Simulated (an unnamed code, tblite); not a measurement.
Removing and adding an electron: Cu(IH)F (C3H4CuFN2). The state is a singlet with charge 0. Geometry: PBE0-D4/def2-SVP. The unnamed code, gas phase; energy differences of separate SCF runs; the oxidised species was run as a doublet alone; the reduced species was run as a doublet alone.

Cartesian coordinates in Å:
```
Cu 2.155 -1.353 -0.204
C 0.581 -0.365 -0.055
N -0.059 0.047 1.066
C -1.205 0.762 0.795
C -1.302 0.811 -0.559
N -0.210 0.122 -1.040
H 0.290 -0.164 1.992
H -1.847 1.172 1.569
H -2.046 1.272 -1.202
H 0.002 -0.020 -2.019
F 3.640 -2.285 -0.345
```

The xTB rows come from tblite. Correlated methods freeze 15 core orbitals. The rows differ in basis, and correlated rows in double-zeta sets carry the largest basis error.

```json
{"level": "GFN1-xTB", "−HOMO (eV)": "9.97", "vertical IE (eV)": "12.94", "−LUMO (eV)": "7.61", "vertical EA (eV)": "4.45", "HOMO–LUMO gap (eV)": "2.35", "IE − EA (eV)": "8.50", "remarks": "–"}
{"level": "HF/def2-SVP", "−HOMO (eV)": "–", "vertical IE (eV)": "5.44", "−LUMO (eV)": "–", "vertical EA (eV)": "–", "HOMO–LUMO gap (eV)": "–", "IE − EA (eV)": "–", "remarks": "test for broken spin undecided (singlet)"}
{"level": "PBE-D4/def2-TZVP", "−HOMO (eV)": "4.85", "vertical IE (eV)": "8.19", "−LUMO (eV)": "1.40", "vertical EA (eV)": "–", "HOMO–LUMO gap (eV)": "3.45", "IE − EA (eV)": "–", "remarks": "–"}
{"level": "PBE0-D4/def2-TZVP", "−HOMO (eV)": "6.13", "vertical IE (eV)": "8.16", "−LUMO (eV)": "0.47", "vertical EA (eV)": "–", "HOMO–LUMO gap (eV)": "5.67", "IE − EA (eV)": "–", "remarks": "–"}
{"level": "B2PLYP/def2-TZVP", "−HOMO (eV)": "–", "vertical IE (eV)": "8.60", "−LUMO (eV)": "–", "vertical EA (eV)": "–", "HOMO–LUMO gap (eV)": "–", "IE − EA (eV)": "–", "remarks": "test for broken spin undecided (singlet)"}
{"level": "B2PLYP/def2-TZVPD", "−HOMO (eV)": "–", "vertical IE (eV)": "–", "−LUMO (eV)": "–", "vertical EA (eV)": "-0.57", "HOMO–LUMO gap (eV)": "–", "IE − EA (eV)": "–", "remarks": "test for broken spin undecided (singlet)"}
```

(1) Estimate the rows for GFN2-xTB, PBE-D4/def2-TZVPD, PBE0-D4/def2-TZVPD, MP2/def2-SVP, CCSD/def2-SVP, CCSD(T)/def2-SVP.

Results:

(1) 
```
             level  −HOMO (eV)  vertical IE (eV)  −LUMO (eV)  vertical EA (eV)  HOMO–LUMO gap (eV)  IE − EA (eV)                                   remarks
          GFN2-xTB        8.64             12.61        6.69              3.33                1.95          9.27                                         –
 PBE-D4/def2-TZVPD        4.91                 –        1.51             -0.31                3.41             –              HOMO above zero (-1 doublet)
PBE0-D4/def2-TZVPD        6.18                 –        0.59             -0.47                5.59             –              HOMO above zero (-1 doublet)
      MP2/def2-SVP           –              8.62           –                 –                   –             –  test for broken spin undecided (singlet)
     CCSD/def2-SVP           –              7.51           –                 –                   –             –  test for broken spin undecided (singlet)
  CCSD(T)/def2-SVP           –              7.72           –                 –                   –             –  test for broken spin undecided (singlet)
```

Relaxing the oxidised species (PBE0-D4/def2-SVP) changes its energy by -0.08 eV at PBE0-D4/def2-TZVP, so the adiabatic ionisation energy to this nearest minimum is 8.08 eV. At PBE-D4/def2-TZVP that geometry lies 0.04 eV above the vertical one, so it gives no adiabatic value.  Relaxing the reduced species (PBE0-D4/def2-SVPD) changes its energy by -0.01 eV at PBE0-D4/def2-TZVPD, so the adiabatic electron affinity to this nearest minimum is -0.46 eV. At PBE-D4/def2-TZVPD it is -0.28 eV. The highest occupied level of the relaxed charge -1 doublet lies above zero (up to 1.45 eV). By energy differences, losing it releases 0.46 eV (each at its own geometry, to the charge 0 singlet, at PBE0-D4/def2-TZVPD).     A HOMO above zero means that the electron is unbound at that level or that self-interaction error raises the level; the energy of removing that electron tells which. Raw xTB energy differences between charge states are shifted by several eV; the methods need an empirical correction for them. A negative affinity means that the extra electron isn't bound; its size then hangs on the basis.

Cost: timed runs behind this (inputs of 11 atoms) took, on AMD EPYC 7R13, for example: PBE-D4/def2-TZVPD single point in the unnamed code (2 runs), 2.3 to 5.5 s each on one NVIDIA H100 GPU, with 2 threads; PBE0-D4/def2-TZVPD single point in the unnamed code (3 runs), 1.9 to 17 s each on one NVIDIA H100 GPU, with 2 threads; PBE-D4/def2-TZVP single point in the unnamed code (2 runs), 4.5 to 27 s each on 2 threads; PBE0-D4/def2-TZVP single point in the unnamed code (3 runs), 8 to 49 s each on 2 threads. The times give a sense of scale, and aren't a controlled comparison. The hosts and some GPUs were shared, so the times are rough. The unnamed code was a development build.
